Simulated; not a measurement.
Breaking the In1–I4 bond in H2IIn (SMILES [InH2][I]) (multiplicity 1 held, fragments rigid). Energies count from the point at 2.700 Å.
Geometry at that point (charge 0, multiplicity 1):
```xyz
4

In    -0.7264    -1.1355     0.1996
H     -0.0696    -2.1741     1.3945
H     -2.1191    -1.2475    -0.7931
I      0.7129     1.1144    -0.1958
```

Restricted levels (R-, RO-) in cc, def2 and unpolarised 6-31G sets keep to the state of the molecule at rest. Active spaces are followed from a long bond inwards. Levels need not reach the same state.

Correlated levels freeze the cores. Filled d and f shells under p-block atoms count as core.

Programs: an electronic-structure code (Gaussian basis) for Hartree–Fock, density functionals and correlated methods.  In def2 rows elements past Kr take small-core potentials, without spin–orbit coupling.

R-PBE/def2-TZVPP gives 332.5 kJ/mol for the energy at R = 8.640 Å.

**Question.** Predict the shift from PBE, with its sign, for: R-r2SCAN/def2-TZVPP, R-wB97X-V/def2-TZVPP, R-MP2/def2-TZVPP, R-CCSD(T)/def2-TZVPP, SC-NEVPT2 on CASSCF(6,4)/def2-TZVPP, FIC-MRCISD+Q on CASSCF(6,4)/def2-TZVPP.

**Answer.** R-r2SCAN/def2-TZVPP 31.6; R-wB97X-V/def2-TZVPP 172.9; R-MP2/def2-TZVPP 94.0; R-CCSD(T)/def2-TZVPP -382.7; SC-NEVPT2 on CASSCF(6,4)/def2-TZVPP -6.0; FIC-MRCISD+Q on CASSCF(6,4)/def2-TZVPP -9.2 kJ/mol. 3 of 6 lie above PBE; the widest gap is to R-CCSD(T)/def2-TZVPP. At this distance restricted CCSD(T) has turned over and fallen below its energy at 2.700 Å, which is a failure of the method and not the bond's true energy.

Doubts at one or more of the structures used: a restricted determinant that unrestricted orbitals would lower (R-PBE/def2-TZVPP, R-r2SCAN/def2-TZVPP, R-wB97X-V/def2-TZVPP, R-MP2/def2-TZVPP, R-CCSD(T)/def2-TZVPP); other coupled-cluster roots lie near (R-CCSD(T)/def2-TZVPP); T1 above 0.05 (R-CCSD(T)/def2-TZVPP); active orbitals that take no part (SC-NEVPT2 on CASSCF(6,4)/def2-TZVPP, FIC-MRCISD+Q on CASSCF(6,4)/def2-TZVPP).

The program is a quantum-chemistry and plane-wave code.
